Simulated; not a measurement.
Values are calculated unless marked as measured or tabulated.
The actinium ion Ac9+, configuration [Xe] 4f14 5d(3/2: 3, 5/2: 6) 6s2 6p(1/2: 1, 3/2: 0) (not the ground configuration). Level of theory: Dirac Kohn-Sham, PBE, spin-unpolarised, spherical densities, finite nucleus; Fermi nuclear charge, rms radius 5.6697 fm (a radial shooting solver on a logarithmic mesh with Libxc functionals).

Radial electron density D(r) = 4 pi r^2 rho(r):

```
   r/bohr * D(r) (the largest magnitude, 171, reaches the edge; | marks zero)
 0.001351 |        *
  0.00156 |          *
 0.001802 |            *
 0.002081 |               *
 0.002403 |                 *
 0.002775 |                    *
 0.003205 |                        *
 0.003701 |                           *
 0.004309 |                               *
 0.004976 |                                  *
 0.005747 |                                     *
 0.006637 |                                        *
 0.007665 |                                          *
 0.008852 |                                           *
  0.01022 |                                           *
  0.01181 |                                          *
  0.01363 |                                        *
  0.01587 |                                      *
  0.01833 |                                     *
  0.02117 |                                      *
  0.02445 |                                        *
  0.02824 |                                            *
  0.03261 |                                                *
  0.03766 |                                                    *
  0.04349 |                                                      *
  0.05023 |                                                     *
  0.05848 |                                                 *
  0.06753 |                                             *
  0.07799 |                                           *
  0.09007 |                                             *
    0.104 |                                                 *
   0.1201 |                                                    *
   0.1387 |                                                  *
   0.1602 |                                           *
   0.1851 |                                   *
   0.2154 |                               *
   0.2488 |                                *
   0.2873 |                                    *
   0.3318 |                                    *
   0.3832 |                              *
   0.4426 |                      *
   0.5111 |               *
   0.5903 |            *
   0.6817 |          *
   0.7936 |         *
   0.9166 |       *
    1.059 |     *
    1.222 |   *
    1.412 | *
     1.63 |*
    1.883 |*
    2.175 *
    2.511 *
    2.924 *
    3.377 *
      3.9 *
```

D(r) has 4 maxima, at r = 0.00936, 0.0442, 0.123, 0.309 bohr, and minima at 0.0189, 0.0780, 0.221 bohr, inside which lie 2.06, 10.94, 30.21 electrons.

Cost: the run behind this took 0.18 s of wall time on one thread (processor not recorded).
